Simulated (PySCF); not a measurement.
# `C[NH](C)->[Al]([CH3])([CH3])[CH3]`, C5H16AlN

Geometry:
| atom | x (Å) | y (Å) | z (Å) |
| --- | --- | --- | --- |
| Al1 | -0.165 | -0.001 | -0.951 |
| N2 | -0.196 | -0.007 | 1.165 |
| C3 | 0.326 | 1.211 | 1.762 |
| C4 | 0.429 | -1.195 | 1.724 |
| H5 | -1.196 | -0.053 | 1.352 |
| H6 | -0.176 | 2.069 | 1.320 |
| H7 | 1.388 | 1.284 | 1.535 |
| H8 | 0.192 | 1.230 | 2.849 |
| H9 | 0.294 | -1.262 | 2.809 |
| H10 | 0.005 | -2.076 | 1.250 |
| H11 | 1.494 | -1.166 | 1.501 |
| C12 | 1.810 | 0.002 | -1.300 |
| H13 | 1.983 | 0.129 | -2.374 |
| H14 | 2.317 | -0.932 | -1.034 |
| H15 | 2.373 | 0.810 | -0.820 |
| C16 | -1.198 | 1.693 | -1.270 |
| H17 | -2.080 | 1.843 | -0.637 |
| H18 | -1.581 | 1.680 | -2.297 |
| H19 | -0.605 | 2.611 | -1.197 |
| C20 | -1.186 | -1.703 | -1.268 |
| H21 | -2.049 | -1.873 | -0.613 |
| H22 | -0.582 | -2.616 | -1.225 |
| H23 | -1.598 | -1.680 | -2.283 |

Method used: PySCF 2.14.0, GIAO KT1/def2-SVP magnetisability, rotational g tensor and spin-rotation constants, non-relativistic, gas phase. Geometry: GFN2-xTB.

(1) Give the nuclear spin-rotation constants along the inertial axes (H = +C I·J) beside the isotropic shieldings.

Results:

(1) Rotational constants 2.0065, 1.5108, 1.3431 GHz. A star marks the isotopologue with that one atom substituted, in its own axes.
| atom | isotope | Caa (kHz) | Cbb (kHz) | Ccc (kHz) | mean (kHz) | σ (ppm) |
| --- | --- | --- | --- | --- | --- | --- |
| Al1 | 27Al | 1.217 | 0.872 | 0.778 | 0.956 | 420.7 |
| N2 | 14N | 0.094 | 0.085 | 0.043 | 0.074 | 221.8 |
| H5 | 1H | -0.228 | -0.210 | 0.026 | -0.138 | 30.5 |
| H6 | 1H | -0.157 | -0.010 | -0.125 | -0.097 | 28.8 |
| H7 | 1H | -0.240 | -0.164 | 0.053 | -0.117 | 29.4 |
| H8 | 1H | 0.030 | -0.165 | -0.131 | -0.088 | 29.5 |
| H9 | 1H | 0.029 | -0.165 | -0.130 | -0.088 | 29.5 |
| H10 | 1H | -0.148 | -0.015 | -0.125 | -0.096 | 28.8 |
| H11 | 1H | -0.241 | -0.164 | 0.053 | -0.118 | 29.5 |
| H13 | 1H | -0.034 | -0.187 | -0.113 | -0.112 | 32.4 |
| H14 | 1H | -0.207 | -0.043 | -0.126 | -0.125 | 32.4 |
| H15 | 1H | -0.160 | -0.091 | -0.116 | -0.122 | 32.4 |
| H17 | 1H | -0.203 | -0.171 | -0.022 | -0.132 | 32.6 |
| H18 | 1H | 0.017 | -0.171 | -0.161 | -0.105 | 32.3 |
| H19 | 1H | -0.218 | -0.043 | -0.114 | -0.125 | 32.2 |
| H21 | 1H | -0.199 | -0.177 | -0.021 | -0.132 | 32.7 |
| H22 | 1H | -0.221 | -0.028 | -0.124 | -0.124 | 32.2 |
| H23 | 1H | 0.017 | -0.173 | -0.158 | -0.104 | 32.3 |
| C3 | 13C* | 0.319 | 0.194 | 0.233 | 0.248 | 159.2 |
| C12 | 13C* | 0.155 | 0.107 | 0.130 | 0.131 | 208.4 |

For the geometry as given, no vibrational averaging.

The PySCF run behind this (23 atoms in its input) took 72 s of wall time on one thread of AMD EPYC 7R43, with a peak memory of 0.67 GiB. The host was shared with other jobs.
